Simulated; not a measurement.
Intended: C6H11O, doublet, at a GFN2-xTB geometry, HF/3-21G.

The program was given this input:
Input:
```yaml
crystal:
  periodic: [false, false, false]
  atoms:
    - {symbol: C, position_ang: [5.26446302, 1.05352651, 0.98214940]}
    - {symbol: C, position_ang: [4.29799727, -0.48669654, -1.12314457]}
    - {symbol: C, position_ang: [1.60621276, -1.44931517, -0.65013705]}
    - {symbol: C, position_ang: [-0.26308752, 0.73964525, -0.48199802]}
    - {symbol: C, position_ang: [-2.87483085, -0.09035937, 0.32805149]}
    - {symbol: C, position_ang: [-4.89638243, 1.89136202, -0.03790734]}
    - {symbol: O, position_ang: [-3.31752897, -2.14970714, 1.19012665]}
    - {symbol: H, position_ang: [4.89473843, 0.49470991, 2.89590999]}
    - {symbol: H, position_ang: [6.52197551, 2.60723051, 0.65362989]}
    - {symbol: H, position_ang: [5.51386982, -2.15550032, -1.39983186]}
    - {symbol: H, position_ang: [4.36559843, 0.58986321, -2.88624368]}
    - {symbol: H, position_ang: [1.54779530, -2.51056749, 1.11611430]}
    - {symbol: H, position_ang: [1.03690520, -2.72551157, -2.16693196]}
    - {symbol: H, position_ang: [0.42543034, 2.09777745, 0.92004879]}
    - {symbol: H, position_ang: [-0.39329432, 1.73824819, -2.28346311]}
    - {symbol: H, position_ang: [-4.22575832, 3.73794810, 0.56003511]}
    - {symbol: H, position_ang: [-6.58882212, 1.38019713, 1.00667262]}
    - {symbol: H, position_ang: [-5.36443968, 1.99428584, -2.03903709]}
basis:
  gaussian:
    orbitals: 3-21G.json
hamiltonian:
  xc: hf
magnetization: {spin_polarized: true, initial_magnetization: 1}
```
The basis file holds 3-21G in the JSON format of the Basis Set Exchange.

What the program printed (banner, timings and long lists left out):

```
Functional definition: HF
1082 factors; integrals over basis functions are off by at most 1.8e-4 eV
mean field evaluation 1: about -8237.0755 eV, gradient 6.0e1 eV
mean field evaluation 2: about -8237.0692 eV, gradient 6.0e1 eV
mean field evaluation 4: about -8261.0546 eV, gradient 3.6e1 eV
mean field evaluation 8: about -8275.0887 eV, gradient 5.4e0 eV
mean field evaluation 16: about -8291.5982 eV, gradient 4.2e0 eV
mean field evaluation 32: about -8292.4475 eV, gradient 1.4e-1 eV
mean field evaluation 64: about -8262.0951 eV, gradient 3.3e1 eV
mean field evaluation 96: about -8281.4917 eV, gradient 5.4e0 eV
mean field evaluation 128: about -8292.4899 eV, gradient 3.7e-1 eV
mean field evaluation 160: about -8292.5674 eV, gradient 2.5e-1 eV
mean field evaluation 192: about -8292.5501 eV, gradient 1.3e-1 eV
mean field evaluation 224: about -8292.4982 eV, gradient 3.1e-1 eV
mean field evaluation 256: about -8292.2580 eV, gradient 2.1e0 eV
mean field evaluation 288: about -8293.3426 eV, gradient 2.7e-1 eV
mean field evaluation 320: about -8293.3136 eV, gradient 2.9e-1 eV
mean field evaluation 352: about -8291.9604 eV, gradient 5.3e-1 eV
mean field evaluation 384: about -8237.5044 eV, gradient 4.9e1 eV
mean field evaluation 416: about -8251.4517 eV, gradient 2.4e1 eV
mean field evaluation 448: about -8293.3351 eV, gradient 7.0e-2 eV
mean field evaluation 480: about -8293.4179 eV, gradient 2.3e-6 eV
mean field evaluation 512: about -8292.4786 eV, gradient 6.4e0 eV
mean field evaluation 544: about -8293.2431 eV, gradient 4.2e-1 eV
mean field evaluation 576: about -8293.0855 eV, gradient 3.8e-1 eV
mean field evaluation 608: about -8292.6523 eV, gradient 4.2e0 eV
mean field evaluation 640: about -8292.3381 eV, gradient 6.4e0 eV
mean field evaluation 672: about -8292.4333 eV, gradient 6.0e-1 eV
mean field evaluation 704: about -8292.5003 eV, gradient 9.8e-1 eV
mean field evaluation 736: about -8293.5119 eV, gradient 4.1e-1 eV
mean field evaluation 768: about -8293.4901 eV, gradient 2.5e-1 eV
mean field evaluation 800: about -8293.2800 eV, gradient 4.7e-1 eV
mean field evaluation 832: about -8293.2862 eV, gradient 2.4e0 eV
mean field evaluation 864: about -8293.2773 eV, gradient 4.1e-1 eV
mean field evaluation 896: about -8293.0355 eV, gradient 4.4e-1 eV
mean field evaluation 928: about -8293.4706 eV, gradient 1.5e0 eV
mean field evaluation 960: about -8293.5086 eV, gradient 1.3e-1 eV
mean field evaluation 992: about -8293.3417 eV, gradient 6.0e-1 eV
mean field evaluation 1024: about -8293.2249 eV, gradient 3.8e-1 eV
mean field evaluation 1056: about -8293.4309 eV, gradient 1.2e-1 eV
mean field evaluation 1088: about -8293.2847 eV, gradient 2.1e-1 eV
mean field evaluation 1120: about -8293.2802 eV, gradient 2.4e-1 eV
mean field evaluation 1152: about -8294.1104 eV, gradient 8.4e-3 eV
mean field evaluation 1184: about -8294.1097 eV, gradient 4.8e-3 eV
mean field evaluation 1216: about -8293.0408 eV, gradient 5.6e-1 eV
mean field evaluation 1248: about -8293.4624 eV, gradient 4.6e-1 eV
mean field evaluation 1280: about -8294.1097 eV, gradient 4.6e-6 eV
mean field evaluation 1312: about -8294.0745 eV, gradient 8.7e-2 eV
mean field evaluation 1344: about -8293.9796 eV, gradient 1.0e-1 eV
mean field evaluation 1376: about -8294.0081 eV, gradient 2.4e-1 eV
mean field evaluation 1408: about -8293.8756 eV, gradient 3.6e-1 eV
mean field evaluation 1440: about -8294.0082 eV, gradient 3.7e-1 eV
mean field evaluation 1472: about -8293.4899 eV, gradient 1.1e0 eV
mean field evaluation 1504: about -8294.0473 eV, gradient 4.7e-1 eV
mean field evaluation 1536: about -8292.1256 eV, gradient 3.2e0 eV
mean field evaluation 1568: about -8294.0229 eV, gradient 1.3e0 eV
mean field evaluation 1600: about -8294.0413 eV, gradient 1.2e0 eV
mean field -8294.11040515 eV, -304.8029354392 hartree, gradient 2.8e-6 eV, S^2 11.002985; 17 other end points of the search recorded, 0 dependent functions left out
reference -8294.11040515 eV, -304.8029354392 hartree; 28, 27 occupied and 57, 58 virtual orbitals, 1082 factors
Total energy: -8294.11040515 eV, -304.8029354392 hartree
```

Find the mistake and give the fix.

Coordinates in bohr were typed under position_ang. The run ends without an error, but with the wrong result: -304.80294 Eh against -306.71534 Eh for the correct input (1200.1 kcal/mol). Signs: <S^2> 11.00 in place of 0.76. Mend: convert them to ångström.
Input:
```diff
   atoms:
-    - {symbol: C, position_ang: [5.26446302, 1.05352651, 0.98214940]}
-    - {symbol: C, position_ang: [4.29799727, -0.48669654, -1.12314457]}
-    - {symbol: C, position_ang: [1.60621276, -1.44931517, -0.65013705]}
-    - {symbol: C, position_ang: [-0.26308752, 0.73964525, -0.48199802]}
-    - {symbol: C, position_ang: [-2.87483085, -0.09035937, 0.32805149]}
-    - {symbol: C, position_ang: [-4.89638243, 1.89136202, -0.03790734]}
-    - {symbol: O, position_ang: [-3.31752897, -2.14970714, 1.19012665]}
-    - {symbol: H, position_ang: [4.89473843, 0.49470991, 2.89590999]}
-    - {symbol: H, position_ang: [6.52197551, 2.60723051, 0.65362989]}
-    - {symbol: H, position_ang: [5.51386982, -2.15550032, -1.39983186]}
-    - {symbol: H, position_ang: [4.36559843, 0.58986321, -2.88624368]}
-    - {symbol: H, position_ang: [1.54779530, -2.51056749, 1.11611430]}
-    - {symbol: H, position_ang: [1.03690520, -2.72551157, -2.16693196]}
-    - {symbol: H, position_ang: [0.42543034, 2.09777745, 0.92004879]}
-    - {symbol: H, position_ang: [-0.39329432, 1.73824819, -2.28346311]}
-    - {symbol: H, position_ang: [-4.22575832, 3.73794810, 0.56003511]}
-    - {symbol: H, position_ang: [-6.58882212, 1.38019713, 1.00667262]}
-    - {symbol: H, position_ang: [-5.36443968, 1.99428584, -2.03903709]}
+    - {symbol: C, position_ang: [2.78583386, 0.55750222, 0.51973108]}
+    - {symbol: C, position_ang: [2.27440221, -0.25754872, -0.59434251]}
+    - {symbol: C, position_ang: [0.84997119, -0.76694456, -0.34403771]}
+    - {symbol: C, position_ang: [-0.13921992, 0.39140341, -0.25506237]}
+    - {symbol: C, position_ang: [-1.52129497, -0.04781612, 0.17359737]}
+    - {symbol: C, position_ang: [-2.59105400, 1.00086568, -0.02005970]}
+    - {symbol: O, position_ang: [-1.75556073, -1.13757603, 0.62978790]}
+    - {symbol: H, position_ang: [2.59018403, 0.26178921, 1.53244957]}
+    - {symbol: H, position_ang: [3.45128081, 1.37968697, 0.34588604]}
+    - {symbol: H, position_ang: [2.91781425, -1.14064165, -0.74075912]}
+    - {symbol: H, position_ang: [2.31017520, 0.31214217, -1.52733438]}
+    - {symbol: H, position_ang: [0.81905800, -1.32853510, 0.59062225]}
+    - {symbol: H, position_ang: [0.54870660, -1.44227861, -1.14669101]}
+    - {symbol: H, position_ang: [0.22512804, 1.11009602, 0.48686885]}
+    - {symbol: H, position_ang: [-0.20812239, 0.91984133, -1.20835664]}
+    - {symbol: H, position_ang: [-2.23617500, 1.97803695, 0.29635782]}
+    - {symbol: H, position_ang: [-3.48665451, 0.73036887, 0.53270821]}
+    - {symbol: H, position_ang: [-2.83873923, 1.05533062, -1.07901196]}
 basis:
```
